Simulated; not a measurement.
Frontier orbitals of CH₆GeInN.

```xyz
10

Ge   -0.9064    0.8711   -0.2658
N     0.4196   -0.3728    0.2304
C     0.7952   -0.4835    1.4269
In    1.3387   -1.7649   -1.7040
H    -0.2815    1.8450   -1.2625
H    -1.3061    1.5980    1.0437
H    -2.0871    0.0903   -0.8394
H     0.3919    0.1192    2.2519
H     1.5682   -1.2140    1.6881
H     0.0675   -0.6883   -2.5692
```

The species carries charge 0 and has multiplicity 1. Correlated methods include outer-core shells of Ge, In, which these sets cover unevenly. Scalar relativity is left out up to krypton. In: def2 effective core potential. The bonds changed during the relaxation, so this is another structure than the one it started from. All single points use the PBE0-D4/def2-TZVP geometry. Basis def2-TZVPP.

Orbital energies of one run (eV). Highest occupied ones, from the top: -4.39, -6.70, -8.49, -8.66, -8.96, -10.06, -11.31, -12.56, -14.58, -16.63, -17.80, -17.84, -17.87, -18.07. Empty: -2.49, -1.50, -0.71, 0.18, 0.54, 0.92.

(1) Which functional gave them?
A. CAM-B3LYP
B. PBE0
C. r2SCAN
D. ωB97M-V

Answers

(1) C. HOMO energies: r2SCAN -4.39, ωB97M-V -7.03, CAM-B3LYP -6.22, PBE0 -5.05 eV.

Wall-clock times of runs on this molecule (10 atoms): PBE0-D4/def2-TZVPP single point, 2.4 s; B97M-V/def2-TZVPP single point, 6.5 s; wB97M-V/def2-TZVPP single point, 8.5 s; PBE0-D4/def2-TZVP relaxation, 48 s; PBE0-D4/def2-TZVP vibrational analysis, 2 min. They ran on 4 threads (processor not recorded). The program was a development build.
